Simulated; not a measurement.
Total energies of GeH2Me(NMeEt) (C₄H₁₃GeN) from the program at PBE-D4/def2-TZVP, gas phase (1 Eh = 27.2114 eV = 2625.5 kJ/mol). The reference geometry is relaxed at B3LYP-D4/def2-SVP.

```xyz
19

Ge   -1.4371    0.2650   -0.3316
H    -1.9218   -1.1520   -0.7610
H    -2.2303    0.6991    0.9211
C    -1.6915    1.5064   -1.8280
H    -1.2141    1.1263   -2.7437
H    -1.2583    2.4871   -1.5813
H    -2.7663    1.6330   -2.0295
N     0.3441    0.3125    0.1765
C     1.3713    0.1614   -0.8335
C     0.7119   -0.1493    1.5060
C     0.8373   -1.6687    1.6777
H     2.3167    0.6239   -0.4903
H     1.6068   -0.8903   -1.1054
H     1.0811    0.6780   -1.7624
H     1.6745    0.3250    1.7838
H    -0.0323    0.2337    2.2262
H     1.1297   -1.9245    2.7097
H    -0.1195   -2.1730    1.4631
H     1.5976   -2.0935    1.0025
```

```json
{"state": "charge 0 singlet", "geometry": "reference", "energy (Eh)": "-2291.47525"}
{"state": "charge 1 doublet", "geometry": "reference", "energy (Eh)": "-2291.19337"}
{"state": "charge 1 doublet", "geometry": "relaxed at B3LYP-D4/def2-SVP", "energy (Eh)": "-2291.20755"}
{"state": "free Ge atom (triplet)", "geometry": "–", "energy (Eh)": "-2076.60177"}
{"state": "free H atom (doublet)", "geometry": "–", "energy (Eh)": "-0.49962"}
{"state": "free C atom (triplet)", "geometry": "–", "energy (Eh)": "-37.79597"}
{"state": "free N atom (quartet)", "geometry": "–", "energy (Eh)": "-54.53214"}
```

Question: Work out the vertical ionisation energy to the doublet.

Answer: E(charge 1 doublet) − E(charge 0 singlet) = -2291.19337 − (-2291.47525) = 0.28188 Eh = 7.67 eV. For comparison, −ε of the highest occupied level is 4.67 eV at this level, 3.00 eV less.

Question: How much does the charge 1 doublet relax, and what is the adiabatic ionisation energy?

Answer: Relaxation: -2291.19337 − (-2291.20755) = 0.01418 Eh = 0.39 eV. Adiabatic ionisation energy: 0.26770 Eh = 7.28 eV, without zero-point energy. 

Question: What is the binding energy per atom against free atoms?

Answer: Atoms: 1 × (-2076.60177) + 13 × (-0.49962) + 4 × (-37.79597) + 1 × (-54.53214) = -2288.81285 Eh. Binding: -2288.81285 − (-2291.47525) = 2.66240 Eh = 72.45 eV, or 3.81 eV for each of 19 atoms (no zero-point energy, no counterpoise term).

Timing: 3 timed runs behind this (PBE-D4/def2-TZVP single point; inputs of 19 atoms) took 3.6 to 8 s of wall time each, on 4 threads of Arm Neoverse V2. Launch command: `dft run in.yaml --threads 4 --pin off --events-out ev --progress --plain --max-ram 8704MiB`. The hosts were shared, so the times are rough. The program was a development build.
